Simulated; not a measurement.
A set of 12 reactions (isomerisation), with CCSD(T)/CBS values in kJ/mol:

```json
{"reaction": "`O[SiH]1C=C(F)N1` → `C[SiH](F)N=C=O`", "ΔE": "-242.9"}
{"reaction": "`N[SiH2]OC=O` → `O=CN[SiH2]O`", "ΔE": "-21.8"}
{"reaction": "`C=COCC` → `C=CCCO`", "ΔE": "-11.2"}
{"reaction": "`CC1(C)BN1` → `CN1CBC1`", "ΔE": "116.0"}
{"reaction": "`C[SiH2]CF` → `CC[SiH2]F`", "ΔE": "-200.7"}
{"reaction": "`CC1(C)BN1` → `BNCC=C`", "ΔE": "-67.7"}
{"reaction": "`C[BH][AlH][OH]` → `[CH3][AlH][BH]O`", "ΔE": "16.8"}
{"reaction": "`OCC#CS` → `C=CSC=O`", "ΔE": "-122.5"}
{"reaction": "`C=C=C(N)F` → `C=NC(=C)F`", "ΔE": "-63.3"}
{"reaction": "`C=C(O)OC=S` → `O=S1(=O)C=CC1`", "ΔE": "38.6"}
{"reaction": "`[CH3][AlH][CH]=O` → `C=C[O][AlH2]`", "ΔE": "-108.8"}
{"reaction": "`CC(C)C(C)(C)C` → `CCC(C)(C)CC`", "ΔE": "0.8"}
```

Gas-phase electronic energies from the program, PBE0-D4/def2-TZVP geometries. CCSD(T)/CBS is the MP2 limit (def2-TZVPP, def2-QZVPP) plus CCSD(T) − MP2 in def2-TZVPP, frozen cores. This one scheme is used for every species. DFT in def2-TZVPP. B3LYP here is the variant with VWN-RPA as its local correlation; programs differ in this. One conformer a species, not always the lowest.

(1) Give the mean, mean absolute and largest difference (level minus CCSD(T)/CBS, kJ/mol) for: PBE-D4, r2SCAN-D4, PBE0-D4, ωB97M-V, B2PLYP, PBE, r2SCAN, B3LYP, SCS-MP2/def2-TZVPP, CCSD/def2-TZVPP, HF/def2-QZVPP, MP2/def2-QZVPP, SCS-MP2/def2-QZVPP, HF/CBS(def2). (Best estimate.)

The largest T1 diagnostic in the set is 0.017, for `O=S1(=O)C=CC1` (customary mark 0.02).

CCSD(T)/CBS is a level of theory with its own doubt, and the functionals carry their triple-zeta basis error, so these figures describe this set and don't rank the functionals.

## Answers

(1) The program gave:
| level | mean | mean absolute | largest |
| --- | --- | --- | --- |
| PBE-D4 | 3.3 | 9.1 | -22.9 |
| r2SCAN-D4 | 0.6 | 6.7 | -21.6 |
| PBE0-D4 | 3.0 | 6.8 | 16.9 |
| ωB97M-V | 3.7 | 5.3 | 19.3 |
| B2PLYP | 0.3 | 6.5 | -24.3 |
| PBE | 4.1 | 9.4 | 21.1 |
| r2SCAN | 0.7 | 6.7 | -21.1 |
| B3LYP | 2.1 | 10.3 | 40.9 |
| SCS-MP2/def2-TZVPP | -1.2 | 4.1 | -20.5 |
| CCSD/def2-TZVPP | 1.6 | 5.0 | 28.6 |
| HF/def2-QZVPP | -3.1 | 16.5 | 48.5 |
| MP2/def2-QZVPP | -1.4 | 6.3 | -21.7 |
| SCS-MP2/def2-QZVPP | -2.0 | 4.1 | -17.5 |
| HF/CBS(def2) | -3.3 | 16.5 | 47.4 |

Wall times of runs on species here (9 to 23 atoms): PBE-D4/def2-TZVPP single point (23 runs), 1.1 to 6.5 s each on 2 to 4 threads, plus one NVIDIA H100 GPU for 2 of the runs; B97M-V/def2-TZVPP single point (18 runs), 3.9 to 15 s each on 2 to 4 threads, plus one NVIDIA H100 GPU for 2 of the runs; PBE0-D4/def2-TZVP relaxation (23 runs), 9 s to 4.4 min each on 2 to 4 threads, plus one NVIDIA H100 GPU for 3 of the runs; PBE0-D4/def2-TZVP vibrational analysis (16 runs), 1.7 to 3.2 min each on 2 to 4 threads, plus one NVIDIA H100 GPU for one of the runs. They ran on various AMD EPYC, Arm Neoverse and Intel Xeon processors (where recorded). Some hosts and some GPUs were shared, so the times are rough. The program was a development build.
